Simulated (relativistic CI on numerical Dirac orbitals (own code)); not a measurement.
# Es⁴³⁺: q coefficients and field-shift factors

Computed by Dirac-Coulomb-Breit CI, KLI orbitals optimised for each configuration, derivatives by finite differences, unscaled Slater integrals, QED left out (own radial code, finite nucleus).

Configurations in the expansion (outside the closed core [Ar] 3d10 4p6): 4s2 4d10 4f10, 4s2 4d9 4f11, 4s2 4d10 4f8 5s2, 4s 4d10 4f11, 4d10 4f12. Levels of other configurations are missing.

With x = (α/α₀)² − 1 an excitation energy changes as ω = ω₀ + qx; K = 2q/ω₀ is the relative enhancement. Terms are leading LS components, so labels can repeat. The field-shift factor is F = δν/δ⟨r²⟩ for the transition from the lowest level.

Lowest level 4s2 4d10 4f10 5I_8.

```
              Level  ω₀ (cm⁻¹)  q (cm⁻¹)  F (GHz/fm²)
 4s2 4d10 4f10 3G_5    57238.9     466.8         1.82
 4s2 4d10 4f10 3D_2    66798.1     -1431         1.79
 4s2 4d10 4f10 3H_6    91334.0     16490         5.18
 4s2 4d10 4f10 3F_4   107357.1     12130         5.05
 4s2 4d10 4f10 3F_4   115160.6      8360         4.79
 4s2 4d10 4f10 5I_7   140341.0    144500         23.8
 4s2 4d10 4f10 1D_2   155511.9     28280         8.77
 4s2 4d10 4f10 5I_8   172418.0    133500         23.6
 4s2 4d10 4f10 5F_5   192165.4    149900         26.2
 4s2 4d10 4f10 3G_4   197029.1    143800         25.5
 4s2 4d10 4f10 5G_6   199647.1    148100         26.3
 4s2 4d10 4f10 3L_9   206701.0    133600         24.9
 4s2 4d10 4f10 5F_3   207555.7    145600         26.1
 4s2 4d10 4f10 3D_1   209205.4    143800         25.9
 4s2 4d10 4f10 5S_2   210799.2    139400         25.4
 4s2 4d10 4f10 5G_5   223475.1    154000         27.8
 4s2 4d10 4f10 3I_7   226286.3    144100         26.8
4s2 4d10 4f10 3M_10   232448.2    134700         26.1
 4s2 4d10 4f10 3P_0   234642.7     44630         13.7
 4s2 4d10 4f10 5D_4   239161.0    148600         27.6
 4s2 4d10 4f10 3F_3   240025.3    147700         27.5
 4s2 4d10 4f10 1I_6   252484.8    146000         27.9
 4s2 4d10 4f10 3G_5   259347.4    143400         27.7
```

At this charge energies of transitions that change n are usually good to better than 1 %, and those within a shell (Δn = 0) to a few per cent.

Question: Which transition from the lowest level has the largest |K|?

Answer: 4s2 4d10 4f10 5I_7 at 140341.0 cm⁻¹, K = 2.06.
